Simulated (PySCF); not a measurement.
**Electronic structure of Rf¹⁰³⁺ (rutherfordium, charge +103) at the B3LYP level**

Configuration: 1s1, 2S determinant. All numbers are calculated (PySCF 2.14, the non-relativistic Hamiltonian (point nucleus), in an uncontracted even-tempered set (15 s from 430 bohr⁻², ratio 2.2; 7 p from 650 bohr⁻², ratio 2.4; 4 d from 1900 bohr⁻², ratio 2.4; 3 f from 2900 bohr⁻², ratio 2.4; 3 g from 4400 bohr⁻², ratio 2.4)).

| Property | Result |
| --- | --- |
| Total energy | -5407.44 hartree |
| One-electron energy | -5408.00 hartree |
| Hartree (Coulomb) energy | 32.50 hartree |
| Exchange-correlation energy | -31.94 hartree |
| Kinetic energy | 5407.41906 hartree |
| ⟨S²⟩ | 0.7500 |
| ⟨L²⟩ | 0.000 |
| Sum of ⟨r⟩ | 0.01443 bohr |
| Sum of ⟨r²⟩ | 0.0002775 bohr² |
| Density at the nucleus (Gaussians lack the cusp) | 354000 bohr⁻³ |
| Spin density at the nucleus | 354000 bohr⁻³ |

```json
{"shell": "1s α", "electrons": "1", "mean orbital energy (eV)": "-146625.7", "rms radius, mean of both spins (bohr)": "0.0167"}
```

A non-relativistic calculation at this Z misses sizeable relativistic shifts. For one electron the Hartree and exchange-correlation energies should cancel; what remains is the self-interaction error.
